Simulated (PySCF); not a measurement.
Someone meant to run WB97X/STO-3G in PySCF on H$_{4}$Al$_{2}$F$_{4}$N$_{2}$, singlet, at a GFN2-xTB geometry (such geometries of metal compounds can be far from the true shape).

PySCF was given this input:
```python
from pyscf import gto, scf, dft

mol = gto.Mole()
mol.atom = '''
    Al    1.33960302   -0.03754370   -0.02290209
    Al   -1.33960302    0.03754370    0.02290209
    N     0.03897850    1.40301869   -0.02003304
    H     0.04165688    2.00172129   -0.84482882
    H     0.07019173    2.02423356    0.78734413
    F     2.12685349   -0.03881342    1.41993496
    F     2.07594863   -0.07897428   -1.49178681
    N    -0.03897850   -1.40301869    0.02003304
    H    -0.07019173   -2.02423356   -0.78734413
    H    -0.04165688   -2.00172129    0.84482882
    F    -2.07594863    0.07897428    1.49178681
    F    -2.12685349    0.03881342   -1.41993496
'''
mol.basis = 'sto-3g'
mol.verbose = 4
mol.build()

mf = dft.RKS(mol)
mf0 = mf
mf = mf0.density_fit(auxbasis='def2-universal-jkfit')
mf0.xc = 'wb97x'
mf.kernel()
```

The log (banner, timings and long lists left out):

```
PySCF version 2.14.0

[INPUT] verbose = 4
[INPUT] num. atoms = 12
[INPUT] num. electrons = 80
[INPUT] charge = 0
[INPUT] spin (= nelec alpha-beta = 2S) = 0
[INPUT] symmetry False subgroup None
[INPUT] Mole.unit = angstrom
[INPUT] Symbol           X                Y                Z      unit          X                Y                Z       unit  Magmom
[INPUT]  1 Al     1.339603020000  -0.037543700000  -0.022902090000 AA    2.531482823440  -0.070947310703  -0.043278677780 Bohr   0.0
[INPUT]  2 Al    -1.339603020000   0.037543700000   0.022902090000 AA   -2.531482823440   0.070947310703   0.043278677780 Bohr   0.0
[INPUT]  3 N      0.038978500000   1.403018690000  -0.020033040000 AA    0.073658689746   2.651321071746  -0.037856959042 Bohr   0.0
[INPUT]  4 H      0.041656880000   2.001721290000  -0.844828820000 AA    0.078720094404   3.782705015811  -1.596495091939 Bohr   0.0
[INPUT]  5 H      0.070191730000   2.024233560000   0.787344130000 AA    0.132643145909   3.825247040553   1.487864771484 Bohr   0.0
[INPUT]  6 F      2.126853490000  -0.038813420000   1.419934960000 AA    4.019170603175  -0.073346733758   2.683288189095 Bohr   0.0
[INPUT]  7 F      2.075948630000  -0.078974280000  -1.491786810000 AA    3.922974359366  -0.149239760085  -2.819068507139 Bohr   0.0
[INPUT]  8 N     -0.038978500000  -1.403018690000   0.020033040000 AA   -0.073658689746  -2.651321071746   0.037856959042 Bohr   0.0
[INPUT]  9 H     -0.070191730000  -2.024233560000  -0.787344130000 AA   -0.132643145909  -3.825247040553  -1.487864771484 Bohr   0.0
[INPUT] 10 H     -0.041656880000  -2.001721290000   0.844828820000 AA   -0.078720094404  -3.782705015811   1.596495091939 Bohr   0.0
[INPUT] 11 F     -2.075948630000   0.078974280000   1.491786810000 AA   -3.922974359366   0.149239760085   2.819068507139 Bohr   0.0
[INPUT] 12 F     -2.126853490000   0.038813420000  -1.419934960000 AA   -4.019170603175   0.073346733758  -2.683288189095 Bohr   0.0

nuclear repulsion = 581.328293676154
number of shells = 32
number of NR pGTOs = 156
number of NR cGTOs = 52
basis = sto-3g
ecp = {}

******** <class 'pyscf.df.df_jk.DFRKS'> ********
method = DFRKS
initial guess = minao
damping factor = 0
level_shift factor = 0
DIIS = <class 'pyscf.scf.diis.CDIIS'>
diis_start_cycle = 1
diis_space = 8
diis_damp = 0
SCF conv_tol = 1e-09
SCF conv_tol_grad = None
SCF max_cycles = 50
direct_scf = False
XC library pyscf.dft.libxc version 7.1.2
    S. Lehtola, C. Steigemann, M. J. T. Oliveira, and M. A. L. Marques,  SoftwareX 7, 1–5 (2018)
XC functionals = LDA,VWN
    P. A. M. Dirac,  Math. Proc. Cambridge Philos. Soc. 26, 376 (1930)
    F. Bloch,  Z. Phys. 57, 545 (1929)
    S. H. Vosko, L. Wilk, and M. Nusair,  Can. J. Phys. 58, 1200 (1980)
radial grids:
    Treutler-Ahlrichs [JCP 102, 346 (1995); DOI:10.1063/1.469408] (M4) radial grids

becke partition: Becke, JCP 88, 2547 (1988); DOI:10.1063/1.454033
pruning grids: <function nwchem_prune>
grids dens level: 3
symmetrized grids: False
atomic radii adjust function: <function treutler_atomic_radii_adjust>
small_rho_cutoff = 0
Set gradient conv threshold to 3.16228e-05
Initial guess from minao.
tot grids = 162448
init E= -977.997496546793
  HOMO = -0.478647194071663  LUMO = -0.0744286020944796  gap/eV = 10.99935
cycle= 1 E= -977.32621291689  delta_E= 0.671  |g|= 0.999  |ddm|= 4.29
  HOMO = 0.100051841174669  LUMO = 0.256787134366232  gap/eV = 4.26498
cycle= 2 E= -976.861264603857  delta_E= 0.465  |g|= 1.65  |ddm|= 3.96
  HOMO = -0.0490237874108131  LUMO = 0.250717757221677  gap/eV = 8.15638
cycle= 3 E= -977.689166984346  delta_E= -0.828  |g|= 0.329  |ddm|= 2.56
  HOMO = -0.037331780487722  LUMO = 0.225410063415219  gap/eV = 7.14957
cycle= 4 E= -977.7184356202  delta_E= -0.0293  |g|= 0.0872  |ddm|= 0.551
  HOMO = -0.0470051441716031  LUMO = 0.224203976573305  gap/eV = 7.37998
cycle= 5 E= -977.720909485474  delta_E= -0.00247  |g|= 0.00779  |ddm|= 0.13
  HOMO = -0.0468371433255926  LUMO = 0.224718974445798  gap/eV = 7.38942
cycle= 6 E= -977.720930586168  delta_E= -2.11e-05  |g|= 0.00162  |ddm|= 0.0109
  HOMO = -0.0471102114846883  LUMO = 0.224701081957846  gap/eV = 7.39636
cycle= 7 E= -977.720931622254  delta_E= -1.04e-06  |g|= 4.62e-05  |ddm|= 0.00292
  HOMO = -0.0471135942106108  LUMO = 0.224701755977864  gap/eV = 7.39647
cycle= 8 E= -977.720931622787  delta_E= -5.33e-10  |g|= 4.34e-06  |ddm|= 5.56e-05
  HOMO = -0.0471132016109145  LUMO = 0.224701335130037  gap/eV = 7.39645
Extra cycle  E= -977.720931622782  delta_E= 5.23e-12  |g|= 6.51e-06  |ddm|= 1.56e-05
converged SCF energy = -977.720931622782
```

Task: Why isn't this the intended calculation, and what should change?

Result: xc was set on the first object after density_fit() had made a second one. The run ends without an error, but with the wrong result: -977.72093 Eh against -983.32208 Eh for the correct input, run without density fitting (5.60 Eh). Signs: functional in use LDA,VWN in place of wb97x. Mend: set xc on the object that is run. Either set it ahead of density_fit(), or, as below, drop density_fit(), which the intended calculation did not call for.
```diff
 mf = dft.RKS(mol)
-mf0 = mf
-mf = mf0.density_fit(auxbasis='def2-universal-jkfit')
-mf0.xc = 'wb97x'
+mf.xc = 'wb97x'
 mf.kernel()
```
